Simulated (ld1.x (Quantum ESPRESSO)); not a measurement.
**U: TM pseudisation with PBEsol, fully relativistic reference atom.**

ld1.x (Quantum ESPRESSO) 7.5 input, shortened:

```
&input
   title='U', zed=92., rel=2, dft='PBESOL', iswitch=3,
   config='[Rn] 5f3 6d1 7s0 7p0', rel_dist='average'
 /
 &inputp
   pseudotype=2, tm=.true., lloc=-1, rcloc=1.70,
   nlcc=.true., new_core_ps=.true., rcore=1.55
 /
4
6S  1  0   2.00   0.00  2.78  2.78  0.0
6P  2  1   6.00   0.00  2.66  2.66  0.0
6D  3  2   1.00   0.00  3.22  3.22  0.0
5F  4  3   3.00   0.00  1.70  1.70  0.0
 &test
   configts(1)='5f3 6s2 6p6 6d1 7s0 7p0'
 /
```

Open shells are filled in proportion to 2j + 1 (rel_dist='average').

All-electron outer shells of the reference configuration (PBEsol, scalar-relativistic, ld1.x):

```
shell  level (eV)  outermost node (bohr)  outermost maximum (bohr)
   5p     -220.19                   0.41                      0.71
   5d     -112.00                   0.43                      0.80
   6s      -61.02                   0.78                      1.35
   6p      -36.31                   0.89                      1.61
   5f      -16.36                   0.44                      1.05
   7s      -14.82                   1.73                      3.17
   6d      -14.16                   1.07                      2.29
   7p       -9.96                   2.15                      4.12
```

Problem. What does a ghost test show?

Solution. Ghost state, extra bound levels that the all-electron valence spectrum of the same l lacks: s at -62.1 eV (other channels not judged). A true bound ghost makes a file unfit for plane-wave use.

7 of 7 tests not solved or not reliable. Not counted: 5f3 6s2 6p6 6d1 7s1 7p0 (solver errors, printed error -1397 eV); 5f3 6s2 6p6 6d1 7s2 7p0 (solver errors, printed error -1383 eV); 5f3 6s2 6p6 6d1 7s1 7p1 (solver errors, printed error -1366 eV); 4 more.

The calculation behind this took 5.9 s on one thread (processor not recorded).
